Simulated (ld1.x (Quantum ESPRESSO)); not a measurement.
Pseudopotential generation for arsenic (As): TM, LDA (PZ), non-relativistic.

The input file (ld1.x (Quantum ESPRESSO) 7.5):

```
&input
   title='As', zed=33., rel=0, dft='PZ', iswitch=3,
   config='[Ar] 3d10 4s2 4p2',
   nld=3, rlderiv=1.65, eminld=-6.0, emaxld=5.0, deld=0.02
 /
 &inputp
   pseudotype=2, tm=.true., lloc=0,
   nlcc=.true., new_core_ps=.true., rcore=0.55,
   file_pseudopw='As.UPF', file_wfcaegen='ae.wfc', file_wfcncgen='nc.wfc', file_beta='beta', file_chi='chi'
 /
3
4P  2  1   2.00   0.00  1.45  1.45  0.0
3D  3  2  10.00   0.00  0.75  0.75  0.0
4S  1  0   2.00   0.00  1.50  1.50  0.0
 &test
   configts(1)='3d10 4s2 4p2'
 /
```

Command:

```bash
ld1.x < As.in > As.out
```

Output (shortened: banner, matrices, multipoles, cross overlaps and the repeated all-electron block are left out):

```
Program LD1 v.7.5
     --------------------------- All-electron run ----------------------------

     As

     atomic number is 33.00
     dft =PZ   lsd =0 sic =0 latt =0  beta=0.20 tr2=1.0E-14
     Exchange-correlation= PZ
                           (   1   1   0   0   0   0   0)
     mesh =1209 r(mesh) =  99.83237 a.u. xmin = -7.00 dx = 0.01250
     1 Ry =  13.60569312 eV

     n l     nl                  e(Ry)          e(Ha)          e(eV)
     1 0     1S 1( 2.00)      -847.4021      -423.7011    -11529.4932
     2 0     2S 1( 2.00)      -106.9077       -53.4538     -1454.5532
     2 1     2P 1( 6.00)       -95.7783       -47.8891     -1303.1298
     3 0     3S 1( 2.00)       -14.1801        -7.0900      -192.9299
     3 1     3P 1( 6.00)       -10.4219        -5.2109      -141.7971
     3 2     3D 1(10.00)        -3.8024        -1.9012       -51.7338
     4 0     4S 1( 2.00)        -1.6978        -0.8489       -23.1003
     4 1     4P 1( 2.00)        -0.9966        -0.4983       -13.5597

     final scf error:  2.6E-15 reached in  28 iterations

     Etot =   -4464.350536 Ry,   -2232.175268 Ha,  -60740.583381 eV

     Ekin =    4460.242127 Ry,    2230.121063 Ha,   60684.685632 eV
     Encl =  -10664.164536 Ry,   -5332.082268 Ha, -145093.350085 eV
     Eh   =    1898.295836 Ry,     949.147918 Ha,   25827.630599 eV
     Exc  =    -158.723963 Ry,     -79.361981 Ha,   -2159.549526 eV

     normalization and overlap integrals

     s(1S/1S) =  1.000000  <r> =   0.0464  <r2> =    0.0029  r(max) =   0.0307
     s(2S/2S) =  1.000000  <r> =   0.2070  <r2> =    0.0505  r(max) =   0.1744
     s(2P/2P) =  1.000000  <r> =   0.1790  <r2> =    0.0392  r(max) =   0.1375
     s(3S/3S) =  1.000000  <r> =   0.6104  <r2> =    0.4295  r(max) =   0.5305
     s(3P/3P) =  1.000000  <r> =   0.6226  <r2> =    0.4556  r(max) =   0.5239
     s(3D/3D) =  1.000000  <r> =   0.6746  <r2> =    0.5746  r(max) =   0.4740
     s(4S/4S) =  1.000000  <r> =   1.8989  <r2> =    4.1245  r(max) =   1.6136
     s(4P/4P) =  1.000000  <r> =   2.3092  <r2> =    6.1783  r(max) =   1.8984

     ------------------------ End of All-electron run ------------------------

     --------------------- Generating NC pseudopotential ---------------------

      Generating local pot.: lloc=0, matching radius rcloc =   1.5000

      Computing core charge for nlcc:

       r > 0.55 : true rho core
      Core charge pseudized with two Bessel functions
      Integrated core pseudo-charge :   9.38

      Wfc   4P  rcut= 1.460  Using Troullier-Martins method

      Wfc   3D  rcut= 0.743  Using Troullier-Martins method

     ------------------- End of pseudopotential generation -------------------

     Computing logarithmic derivative in   1.64421
     Computing logarithmic derivative in   1.64421
     Computing the partial wave expansion
       no projector for channel:   0
     R is outside the sphere for l=    1 j= 0.00
     R is outside the sphere for l=    2 j= 0.00

     ---------------------- Testing the pseudopotential ----------------------

     As

     atomic number is 33.00   valence charge is 15.00
     dft =PZ   lsd =0 sic =0 latt =0  beta=0.20 tr2=1.0E-14
     mesh =1209 r(mesh) =  99.83237 xmin = -7.00 dx = 0.01250

     n l     nl             e AE (Ry)        e PS (Ry)    De AE-PS (Ry)
     3 2     3D   1(10.00)       -3.80236       -3.80236       -0.00000
     1 0     4S   1( 2.00)       -1.69784       -1.69784       -0.00000
     2 1     4P   1( 2.00)       -0.99662       -0.99662       -0.00000

     eps = 4.0E-16  iter = 14

     Etot =   -4464.350536 Ry,   -2232.175268 Ha,  -60740.583381 eV
     Etotps =  -247.664148 Ry,    -123.832074 Ha,   -3369.642390 eV

     Ekin =     315.031490 Ry,     157.515745 Ha,    4286.221775 eV
     Encl =    -318.434572 Ry,    -159.217286 Ha,   -4332.523065 eV
     Ehrt =     185.863302 Ry,      92.931651 Ha,    2528.799054 eV
     Ecxc =     -57.856876 Ry,     -28.928438 Ha,    -787.182905 eV
     (Ecc =     -22.533205 Ry,     -11.266602 Ha,    -306.579869 eV)
     Epseu=    -372.267491 Ry,    -186.133746 Ha,   -5064.957249 eV

     ---------------------- End of pseudopotential test ----------------------
```

Note: ghost state, extra bound levels that the all-electron valence spectrum of the same l lacks: p at -97.5 eV. A true bound ghost makes a file unfit for plane-wave use.

Generation and configuration tests took about 1.4 s on one core of a shared server CPU.

Transferability test of the new file with ld1.x, input:

```
&input
   title='As', zed=33., rel=0, dft='PZ', iswitch=2,
   config='[Ar] 3d10 4s2 4p2'
 /
 &test
   file_pseudo='As.UPF', nconf=10,
   configts(1)='3d10 4s2 4p2',
   configts(2)='3d10 4s2 4p3',
   configts(3)='3d10 4s2 4p1',
   configts(4)='3d10 4s2 4p0',
   configts(5)='3d10 4s1 4p4',
   configts(6)='3d10 4s0 4p5',
   configts(7)='3d10 4s2 4p2.5',
   configts(8)='3d10 4s2 4p3.3',
   configts(9)='3d10 4s2 4p2', lsdts(9)=1,
   configts(10)='3d10 4s2 4p3', lsdts(10)=1
 /
```

```bash
ld1.x < As.test.in > As.test.out
```

Pseudopotential blocks of its output, shortened (energy terms left out; the distinct warnings before each block abridged to one line each):

```
     BEWARE! Errors in PS-KS equations
     ---------------------- Testing the pseudopotential ----------------------

     n l     nl             e AE (Ry)        e PS (Ry)    De AE-PS (Ry)
     3 2     3D   1(10.00)       -3.80236       -3.80236       -0.00000
     1 0     4S   1( 2.00)       -1.69784       -1.69784        0.00000
     2 1     4P   1( 2.00)       -0.99662       -0.99662       -0.00000

     eps = 4.6E-15  iter = 17

     Etot =   -4464.350536 Ry,   -2232.175268 Ha,  -60740.583381 eV
     Etotps =  -247.664148 Ry,    -123.832074 Ha,   -3369.642400 eV

     ---------------------- End of pseudopotential test ----------------------

          BEWARE! Errors in PS-KS equations
     ---------------------- Testing the pseudopotential ----------------------

     n l     nl             e AE (Ry)        e PS (Ry)    De AE-PS (Ry)
     3 2     3D   1(10.00)       -3.08485       -3.08574        0.00089
     1 0     4S   1( 2.00)       -1.04747       -1.04710       -0.00037
     2 1     4P   1( 3.00)       -0.39541       -0.39516       -0.00025

     eps = 1.2E-15  iter = 13

     Etot =   -4465.037907 Ry,   -2232.518953 Ha,  -60749.935543 eV
     Etotps =  -248.351374 Ry,    -124.175687 Ha,   -3378.992577 eV
     dEtot_ae =      -0.687371 Ry
     dEtot_ps =      -0.687225 Ry,   Delta E=      -0.000146 Ry

     ---------------------- End of pseudopotential test ----------------------

          ---------------------- Testing the pseudopotential ----------------------

     n l     nl             e AE (Ry)        e PS (Ry)    De AE-PS (Ry)
     3 2     3D   1(10.00)       -4.65041       -4.64604       -0.00437
     1 0     4S   1( 2.00)       -2.43929       -2.43970        0.00040
     2 1     4P   1( 1.00)       -1.68605       -1.68613        0.00009

     eps = 2.9E-15  iter = 13

     Etot =   -4463.015462 Ry,   -2231.507731 Ha,  -60722.418776 eV
     Etotps =  -246.328974 Ry,    -123.164487 Ha,   -3351.476429 eV
     dEtot_ae =       1.335074 Ry
     dEtot_ps =       1.335174 Ry,   Delta E=      -0.000100 Ry

     ---------------------- End of pseudopotential test ----------------------

          BEWARE! Errors in PS-KS equations
     Warning: n=3, l=2 expected 0 nodes, found 1
     ---------------------- Testing the pseudopotential ----------------------

     n l     nl             e AE (Ry)        e PS (Ry)    De AE-PS (Ry)
     3 2     3D   1(10.00)       -5.60426       -5.58884       -0.01542  !
     1 0     4S   1( 2.00)       -3.24687       -3.24683       -0.00005
     2 1     4P   1( 0.00)       -2.43983       -2.43862       -0.00121

     eps = 1.2E-15  iter = 10

     Etot =   -4460.956986 Ry,   -2230.478493 Ha,  -60694.411791 eV
     Etotps =  -244.270860 Ry,    -122.135430 Ha,   -3323.474363 eV
     dEtot_ae =       3.393549 Ry
     dEtot_ps =       3.393288 Ry,   Delta E=       0.000261 Ry

     ---------------------- End of pseudopotential test ----------------------

          BEWARE! Errors in PS-KS equations
     ---------------------- Testing the pseudopotential ----------------------

     n l     nl             e AE (Ry)        e PS (Ry)    De AE-PS (Ry)
     3 2     3D   1(10.00)       -3.19775       -3.19865        0.00091
     1 0     4S   1( 1.00)       -1.10806       -1.10791       -0.00015
     2 1     4P   1( 4.00)       -0.43973       -0.43960       -0.00012

     eps = 5.8E-15  iter = 10

     Etot =   -4464.377584 Ry,   -2232.188792 Ha,  -60740.951391 eV
     Etotps =  -247.691134 Ry,    -123.845567 Ha,   -3370.009560 eV
     dEtot_ae =      -0.027048 Ry
     dEtot_ps =      -0.026986 Ry,   Delta E=      -0.000063 Ry

     ---------------------- End of pseudopotential test ----------------------

          ---------------------- Testing the pseudopotential ----------------------

     n l     nl             e AE (Ry)        e PS (Ry)    De AE-PS (Ry)
     3 2     3D   1(10.00)       -3.30427       -3.30707        0.00279
     1 0     4S   1( 0.00)       -1.16384       -1.16425        0.00041
     2 1     4P   1( 5.00)       -0.48069       -0.48082        0.00014

     eps = 2.4E-15  iter = 11

     Etot =   -4463.701727 Ry,   -2231.850864 Ha,  -60731.755896 eV
     Etotps =  -247.015176 Ry,    -123.507588 Ha,   -3360.812682 eV
     dEtot_ae =       0.648808 Ry
     dEtot_ps =       0.648972 Ry,   Delta E=      -0.000164 Ry

     ---------------------- End of pseudopotential test ----------------------

          ---------------------- Testing the pseudopotential ----------------------

     n l     nl             e AE (Ry)        e PS (Ry)    De AE-PS (Ry)
     3 2     3D   1(10.00)       -3.42503       -3.42575        0.00072
     1 0     4S   1( 2.00)       -1.35914       -1.35892       -0.00022
     2 1     4P   1( 2.50)       -0.68307       -0.68291       -0.00015

     eps = 7.4E-15  iter = 11

     Etot =   -4464.769475 Ry,   -2232.384738 Ha,  -60746.283346 eV
     Etotps =  -248.083047 Ry,    -124.041523 Ha,   -3375.341803 eV
     dEtot_ae =      -0.418940 Ry
     dEtot_ps =      -0.418898 Ry,   Delta E=      -0.000041 Ry

     ---------------------- End of pseudopotential test ----------------------

          BEWARE! Errors in PS-KS equations
     ---------------------- Testing the pseudopotential ----------------------

     n l     nl             e AE (Ry)        e PS (Ry)    De AE-PS (Ry)
     3 2     3D   1(10.00)       -2.90169       -2.90253        0.00084
     1 0     4S   1( 2.00)       -0.87641       -0.87600       -0.00040
     2 1     4P   1( 3.30)       -0.23781       -0.23754       -0.00027

     eps = 4.0E-15  iter = 16

     Etot =   -4465.132576 Ry,   -2232.566288 Ha,  -60751.223583 eV
     Etotps =  -248.445962 Ry,    -124.222981 Ha,   -3380.279520 eV
     dEtot_ae =      -0.782040 Ry
     dEtot_ps =      -0.781814 Ry,   Delta E=      -0.000227 Ry

     ---------------------- End of pseudopotential test ----------------------

          ---------------------- Testing the pseudopotential ----------------------

     n l     nl             e AE (Ry)        e PS (Ry)    De AE-PS (Ry)
     3 2     3D   1( 5.00)       -3.80108       -3.79919       -0.00189
     1 0     4S   1( 1.00)       -1.74104       -1.74110        0.00005
     2 1     4P   1( 2.00)       -1.03888       -1.03884       -0.00004
     3 2     3D   2( 5.00)       -3.78429       -3.78455        0.00026
     1 0     4S   2( 1.00)       -1.62949       -1.62896       -0.00053
     2 1     4P   2( 0.00)       -0.92944       -0.92912       -0.00032

     eps = 1.8E-15  iter = 18

     Etot =   -4464.403848 Ry,   -2232.201924 Ha,  -60741.308737 eV
     Etotps =  -247.717608 Ry,    -123.858804 Ha,   -3370.369760 eV
     dEtot_ae =      -0.053313 Ry
     dEtot_ps =      -0.053460 Ry,   Delta E=       0.000147 Ry

     ---------------------- End of pseudopotential test ----------------------

          BEWARE! Errors in PS-KS equations
     ---------------------- Testing the pseudopotential ----------------------

     n l     nl             e AE (Ry)        e PS (Ry)    De AE-PS (Ry)
     3 2     3D   1( 5.00)       -3.07151       -3.07001       -0.00151
     1 0     4S   1( 1.00)       -1.09175       -1.09139       -0.00035
     2 1     4P   1( 3.00)       -0.43843       -0.43802       -0.00041
     3 2     3D   2( 5.00)       -3.05077       -3.05170        0.00093
     1 0     4S   2( 1.00)       -0.95066       -0.94971       -0.00095
     2 1     4P   2( 0.00)       -0.30406       -0.30363       -0.00043

     eps = 6.0E-15  iter = 23

     Etot =   -4465.134928 Ry,   -2232.567464 Ha,  -60751.255582 eV
     Etotps =  -248.448435 Ry,    -124.224217 Ha,   -3380.313161 eV
     dEtot_ae =      -0.784392 Ry
     dEtot_ps =      -0.784286 Ry,   Delta E=      -0.000106 Ry

     ---------------------- End of pseudopotential test ----------------------
```
